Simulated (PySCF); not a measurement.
Species: C2H11Ge2P.
Geometry (PBE0-D3(BJ)/def2-SVP, Å), atoms numbered from 1 in this order:
```
atom  x, y, z in Å
C1    -0.1592   -1.3359   -0.9778
C2    -0.4659   -0.5913    0.3221
Ge3   -1.4667    1.0686    0.0010
Ge4    1.1679   -0.2510    1.3613
P5     2.5297    1.1381    0.0786
H6     0.5097   -0.7510   -1.6299
H7     0.3382   -2.3011   -0.7867
H8    -1.0742   -1.5491   -1.5547
H9    -1.1121   -1.2082    0.9713
H10   -2.8096    0.7415   -0.6834
H11   -0.6549    1.9948   -0.9271
H12   -1.7370    1.8037    1.3282
H13    1.9253   -1.5805    1.5721
H14    0.8218    0.3620    2.7345
H15    1.9188    2.3402    0.5493
H16    3.5765    1.1871    1.0491
```

Computed with PBE0-D3(BJ)/def2-SVP geometry optimisation, gas phase (PySCF 2.14.0).

Take the most abundant isotopes and a rigid rotor. The values belong to one conformer with, in the numbering `[CH3:1][C@H:2]([GeH3:3])[GeH2:4][PH2:5]`, C1–C2–Ge4–P5 63°, C2–Ge4–P5–H 87° and 180°.

Q: What are A, B and C (cm⁻¹)?

A: Ia = 239.75, Ib = 615.74, Ic = 679.13 u·Å²; 505379 MHz·u·Å²/I gives 2108, 820.8 and 744.2 MHz, that is A = 0.07031, B = 0.02738, C = 0.02482 cm⁻¹.

Q: Classify the top.

A: An asymmetric top; Ray's κ = -0.888.

Q: What does the inertial defect say?

A: Not planar: Δ = Ic − Ia − Ib = -176.35 u·Å². For a rigid frame Δ = −2 Σ m c², so Σ m c² = 88.18 u·Å² lies off the ab plane: 21.97 from hydrogen and 66.21 from heavier atoms. The atom farthest from that plane is 2.34 Å away.

Q: Give the other two planar moments, Paa and Pbb, and the rms extents of the mass along the axes.

A: Paa = Σ m a² = (Ib + Ic − Ia)/2 = 527.56 and Pbb = Σ m b² = (Ia + Ic − Ib)/2 = 151.57 u·Å². With the mass M = 213.90 u, the rms extents √(P/M) along a, b and c are 1.57, 0.84, 0.64 Å.

Q: List the rotational levels J(Ka,Kc) to J = 5 (MHz).

A: Above 0(0,0):
J = 1: 1(0,1) 1565, 1(1,1) 2852, 1(1,0) 2929
J = 2: 2(0,2) 4691, 2(1,2) 5905, 2(1,1) 6135, 2(2,1) 9997, 2(2,0) 10000
J = 3: 3(0,3) 9373, 3(1,3) 10483, 3(1,2) 10943, 3(2,2) 14692, 3(2,1) 14708, 3(3,1) 21321, 3(3,0) 21321
J = 4: 4(0,4) 15600, 4(1,4) 16583, 4(1,3) 17349, 4(2,3) 20949, 4(2,2) 20998, 4(3,2) 27587, 4(3,1) 27588, 4(4,1) 36860, 4(4,0) 36860
J = 5: 5(0,5) 23360, 5(1,5) 24203, 5(1,4) 25349, 5(2,4) 28766, 5(2,3) 28880, 5(3,3) 35422, 5(3,2) 35425, 5(4,2) 44692, 5(4,1) 44692, 5(5,1) 56614, 5(5,0) 56614
The levels of one J sum to (2J + 1)J(J + 1)(A + B + C)/3.

Q: Predict some low-J microwave lines.

A: The dipole components are |μa| = 0.15 D, |μb| = 0.86 D, |μc| = 0.44 D. The squared components, which scale the intensities, stand as 0.03 : 1.00 : 0.26 (a : b : c). Some lines, for components of 0.1 D or more:

| type | branch | J(Ka,Kc) | MHz | lower level (cm⁻¹) |
| --- | --- | --- | --- | --- |
| c | Q | 3(1,3) ← 3(0,3) | 1110 | 0.313 |
| b | R | 5(2,3) ← 4(3,2) | 1293 | 0.920 |
| b | Q | 1(1,0) ← 1(0,1) | 1364 | 0.052 |
| b | R | 4(1,3) ← 3(2,2) | 2657 | 0.490 |
| a | R | 2(0,2) ← 1(0,1) | 3127 | 0.052 |
| b | R | 3(0,3) ← 2(1,2) | 3468 | 0.197 |
| b | R | 2(1,2) ← 1(0,1) | 4340 | 0.052 |
| b | R | 4(0,4) ← 3(1,3) | 5117 | 0.350 |
| b | R | 3(1,3) ← 2(0,2) | 5792 | 0.156 |
| c | Q | 3(3,1) ← 3(2,1) | 6613 | 0.491 |
| b | R | 5(0,5) ← 4(1,4) | 6777 | 0.553 |
| a | R | 5(1,4) ← 4(1,3) | 8001 | 0.579 |
| c | R | 3(2,1) ← 2(1,1) | 8573 | 0.205 |
| c | R | 3(2,2) ← 2(1,2) | 8786 | 0.197 |
| b | Q | 4(4,0) ← 4(3,1) | 9272 | 0.920 |
| c | R | 4(3,2) ← 3(2,2) | 12896 | 0.490 |

Q: Estimate the classical rotational partition function at 10 K, 25 K and 100 K.

A: Point group C1, symmetry number σ = 1; q = (√π/σ)·√((kT/h)³/(ABC)), k/h = 20836.6 MHz/K: 4700 at 10 K, 18600 at 25 K, 149000 at 100 K.

PBE0-D3(BJ)/def2-SVP frequencies: not computed here. Zero-point vibration and centrifugal distortion are left out. A rigid rotor knows nothing of internal rotation, which can split or shift real lines.

Cost: the PBE0-D3(BJ)/def2-SVP geometry optimisation behind this (16 atoms in its input) took 2.4 min (wall time) on one thread of Arm Neoverse V1, with a peak memory of 0.69 GiB. The host was shared with other jobs.
